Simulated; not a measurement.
Coupled-cluster diagnostics for Ti(NMeEt)F3 (C3H8F3NTi).

Geometry of the singlet (PBE0-D4/def2-SVP):

```xyz
16

Ti   -1.355    1.459   -0.450
N     0.157    0.433   -0.330
C     1.079    0.084   -1.380
C     0.394   -0.127    0.990
C     0.041   -1.602    1.107
H     2.109    0.392   -1.121
H     1.092   -1.003   -1.577
H     0.797    0.590   -2.314
H     1.450    0.051    1.269
H    -0.199    0.451    1.723
H     0.226   -1.963    2.130
H    -1.022   -1.757    0.871
H     0.641   -2.220    0.422
F    -2.707    0.438    0.014
F    -1.467    2.032   -2.094
F    -1.236    2.743    0.740
```

Correlated methods freeze 12 core orbitals; core or outer-core shells of Ti are correlated, in sets that lack core-valence functions.

(1) Estimate the CCSD(T) correlation energy, the shares of MP2 and (T), T1 and the reference's ⟨S²⟩ for: charge 0, singlet, own geometry in def2-SVP; and the rough time on 4 threads of Arm Neoverse V2 on a shared host.

Results:

(1) 
```
                          state     basis  correlation (eV)  MP2 share (%)  (T) share (%)     T1  ⟨S²⟩ (pure)  wall time
charge 0, singlet, own geometry  def2-SVP           -42.923           94.2            3.4  0.019  0.00 (0.00)    2.5 min
```
Customary marks for T1 are 0.02 (closed shells), 0.045 (open shells) and about 0.05 (3d metals). T1 stays under 0.02 throughout.
